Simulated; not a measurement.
Calculated with an electronic-structure code (gas phase, PBE0-D4/def2-TZVP geometries, no zero-point term in ΔE). CCSD(T)/CBS adds triple-zeta CCSD(T) − MP2 to the extrapolated MP2 energy (def2 sets, frozen cores). This one scheme is used for every species. Each species was taken in one conformer, which may not be the lowest.

Consider the redistribution: `F[SiH2]N[SiH2]Cl` + `C=C[SiH2]O[SiH3]` → `C=C[SiH2]O[SiH2]F` + `[SiH3]N[SiH2]Cl`.

| species | MP2/def2-SVP energy (Eh) |
| --- | --- |
| `F[SiH2]N[SiH2]Cl` | -1194.56362 |
| `C=C[SiH2]O[SiH3]` | -733.52931 |
| `C=C[SiH2]O[SiH2]F` | -832.55474 |
| `[SiH3]N[SiH2]Cl` | -1095.53944 |

**Question.** Work out ΔE.

**Answer.** ΔE = (-832.55474) + (-1095.53944) − (-1194.56362) − (-733.52931) = -0.00125 Eh = -0.8 kcal/mol. CCSD(T)/CBS gives -0.8 kcal/mol.

Largest T1 diagnostic among the species: 0.012.

Leaving LDA and LC-ωPBE aside and taking each functional with its dispersion term where it has one, the values, not all of them listed here, spread over 0.3 kcal/mol, from PBE-QIDH to BLYP-D4.

Wall-clock times of runs on species here: PBE0-D4/def2-TZVP vibrational analysis (4 runs), 79 s to 3.6 min each. They ran on 2 to 4 threads (processor not recorded), plus one NVIDIA H100 GPU for one of the runs. Some shared GPUs; development build.
